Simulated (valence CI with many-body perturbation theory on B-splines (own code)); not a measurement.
Values are calculated unless marked as measured or tabulated.
# At LXXIII: magnetic and hyperfine properties of the levels

Level of theory: configuration interaction combined with many-body perturbation theory (CI+MBPT): three valence electrons over a frozen Dirac-Fock core [Ne], a basis of 11 s, 11 p, 10 d, 8 f, 5 g, 2 h functions for each j, with the one-electron correlation potential Σ1 (screened to all orders), the two-electron term Σ2, the three-electron term Σ3, Breit, model QED; selected single and double excitations, second order for the rest, scaled by the run's own slope (own B-spline code, finite nucleus).

No measured spectrum was set against this ion. As an estimate, large intervals hold to a few tenths of a per cent, small ones and those within an open d or f shell to about a per cent.

A/g_I is the dipole constant over the nuclear g factor μ/I (μ in nuclear magnetons, uniformly magnetised nucleus), B/Q the quadrupole constant per barn. Both hold the static response of the core; the bare values leave it out. Large factors of s and p1/2 electrons are usually good to 5 to 10 %; those of open d and f shells near neutrality can be off by tens of per cent, and small factors of p3/2, d and f electrons come from cancelling terms and can be off by a factor of two or in sign, in half-filled shells by more. B is blank for J = 1/2, where it vanishes, and for nearly pure S terms. Energies count from the lowest level.

Levels are named by their leading jj configuration (3d3/2^4 stands for four electrons in 3d with j = 3/2), which in mixed levels can hold well under half, so a name can repeat and another be missing. Letters in brackets count levels of one name in rising energy.

| Level | E (eV) | g | A/g_I (MHz) | A/g_I bare | B/Q (MHz/b) | B/Q bare |
| --- | --- | --- | --- | --- | --- | --- |
| (3s^2 3p1/2) J=1/2 | 0.0 | 0.640 | 4010000 | 3940000 |  |  |
| (3s 3p1/2^2) J=1/2 | 211.5 | 2.053 | 1.16e+07 | 1.14e+07 |  |  |
| (3s^2 3p3/2) J=3/2 | 711.0 | 1.315 | 361000 | 359000 | 739000 | 731000 |
| (3s 3p1/2 3p3/2) J=3/2 [a] | 884.8 | 1.608 | 2460000 | 2420000 | 603000 | 596000 |
| (3s 3p1/2 3p3/2) J=5/2 | 907.1 | 1.322 | 3320000 | 3260000 | 646000 | 639000 |
| (3s 3p1/2 3p3/2) J=3/2 [b] | 929.7 | 0.969 | 382000 | 382000 | 307000 | 305000 |
| (3s 3p1/2 3p3/2) J=1/2 | 943.6 | 1.282 | -4580000 | -4490000 |  |  |
| (3s^2 3d3/2) J=3/2 | 992.7 | 0.831 | 41300 | 49000 | 190000 | 192000 |
| (3s 3p1/2 3d3/2) J=3/2 [a] | 1131.5 | 0.791 | -452000 | -436000 | 298000 | 298000 |
| (3s^2 3d5/2) J=5/2 | 1135.4 | 1.186 | 112000 | 116000 | 150000 | 153000 |
| (3p1/2^2 3p3/2) J=3/2 | 1148.2 | 0.984 | 268000 | 270000 | 447000 | 443000 |
| (3s 3p1/2 3d3/2) J=5/2 | 1158.0 | 1.006 | 3230000 | 3170000 | 83300 | 87000 |
| (3s 3p1/2 3d3/2) J=1/2 | 1190.6 | 0.408 | -4890000 | -4790000 |  |  |
| (3s 3p1/2 3d3/2) J=3/2 [b] | 1202.0 | 1.264 | 2790000 | 2740000 | 168000 | 168000 |
| (3s 3p1/2 3d5/2) J=5/2 [a] | 1313.6 | 1.345 | 1090000 | 1070000 | 142000 | 145000 |
| (3s 3p1/2 3d5/2) J=7/2 | 1331.9 | 1.227 | 2290000 | 2250000 | 70100 | 73900 |
| (3s 3p1/2 3d5/2) J=5/2 [b] | 1343.8 | 1.030 | -33400 | -25500 | 146000 | 148000 |
| (3s 3p1/2 3d5/2) J=3/2 | 1348.4 | 1.111 | -2870000 | -2810000 | 82100 | 83900 |
| (3p1/2^2 3d3/2) J=3/2 | 1391.8 | 0.774 | 198000 | 199000 | 130000 | 133000 |
| (3p1/2^2 3d5/2) J=5/2 | 1566.7 | 1.185 | 66500 | 75100 | 120000 | 123000 |
| (3s 3p3/2^2) J=5/2 | 1609.0 | 1.434 | 2630000 | 2580000 | 101000 | 99900 |
| (3s 3p3/2^2) J=1/2 | 1654.2 | 1.939 | 1.17e+07 | 1.15e+07 |  |  |
| (3s 3p3/2^2) J=3/2 | 1662.6 | 1.185 | -1910000 | -1860000 | -79200 | -78200 |
| (3p1/2 3p3/2^2) J=5/2 | 1836.7 | 1.182 | 1660000 | 1630000 | 44800 | 44500 |
| (3p1/2 3p3/2^2) J=3/2 | 1845.0 | 1.424 | 78300 | 88700 | -8420 | -8520 |
| (3p1/2 3p3/2^2) J=1/2 | 1864.5 | 1.119 | 6850000 | 6720000 |  |  |
| (3s 3p3/2 3d3/2) J=3/2 [a] | 1869.5 | 1.259 | 915000 | 906000 | 17200 | 14500 |
| (3s 3p3/2 3d3/2) J=1/2 [a] | 1872.4 | 1.699 | 2240000 | 2210000 |  |  |
| (3s 3p3/2 3d3/2) J=5/2 [a] | 1877.8 | 1.179 | 849000 | 842000 | 359000 | 355000 |
| (3s 3p3/2 3d3/2) J=7/2 | 1877.8 | 1.205 | 1890000 | 1860000 | 834000 | 829000 |
| (3s 3p3/2 3d3/2) J=3/2 [b] | 1913.4 | 0.990 | 628000 | 624000 | -374000 | -369000 |
| (3s 3p3/2 3d3/2) J=5/2 [b] | 1926.6 | 0.973 | -299000 | -286000 | 389000 | 389000 |
| (3s 3p3/2 3d3/2) J=1/2 [b] | 1934.9 | 0.612 | 2800000 | 2760000 |  |  |
| (3s 3p3/2 3d5/2) J=9/2 | 2000.2 | 1.315 | 1460000 | 1440000 | 897000 | 892000 |
| (3s 3p3/2 3d5/2) J=5/2 [a] | 2026.7 | 1.338 | 2220000 | 2180000 | -399000 | -394000 |
| (3s 3p3/2 3d5/2) J=7/2 [a] | 2036.0 | 1.256 | 949000 | 938000 | 417000 | 415000 |
| (3s 3p3/2 3d5/2) J=3/2 [a] | 2041.1 | 1.133 | -1110000 | -1080000 | -420000 | -415000 |
| (3s 3p3/2 3d5/2) J=7/2 [b] | 2060.3 | 1.191 | -225000 | -213000 | 433000 | 433000 |
| (3s 3p3/2 3d5/2) J=1/2 | 2069.8 | 0.731 | -3780000 | -3700000 |  |  |
| (3p1/2 3p3/2 3d3/2) J=5/2 [a] | 2069.9 | 0.944 | 1070000 | 1060000 | -53700 | -51700 |

Timing: the calculation behind this needed 67 s on one thread of Arm Neoverse V1. The host was shared with other jobs, which can slow a run.
